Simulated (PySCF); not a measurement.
The same groups moved round the core (azulene methoxy). All species are isolated molecules in the gas phase. One relaxed conformer stands for each flexible species; it need not be the lowest. Strings in code marks are SMILES.

The HOMO from two functionals at the same geometries (PBE0-D4/def2-SVP), both in PySCF: PBE-D3(BJ)/def2-TZVP and PBE0-D4/def2-TZVP. 

```tsv
species	PBE-D3(BJ)/def2-TZVP (eV)
`c1(cc2cccccc-2c1)OC` (C–O–C–C torsion 0°)	-4.88
`COc1ccc2cccc-2cc1` (C–O–C–C torsion 0°)	-4.75
`c1(OC)cccc2cccc-2c1` (C–O–C–C torsion 180°)	-4.56
```

### Question
What does PBE0-D4/def2-TZVP give for each?

### Answer

- `c1(cc2cccccc-2c1)OC` (C–O–C–C torsion 0°): -5.71
- `COc1ccc2cccc-2cc1` (C–O–C–C torsion 0°): -5.58
- `c1(OC)cccc2cccc-2c1` (C–O–C–C torsion 180°): -5.37
Over these rows, drawn at random from the members with no instability flagged (it was tested for open shells, ions and some series alone), PBE minus PBE0-D4: mean +0.82 eV, from +0.81 eV to +0.83 eV.
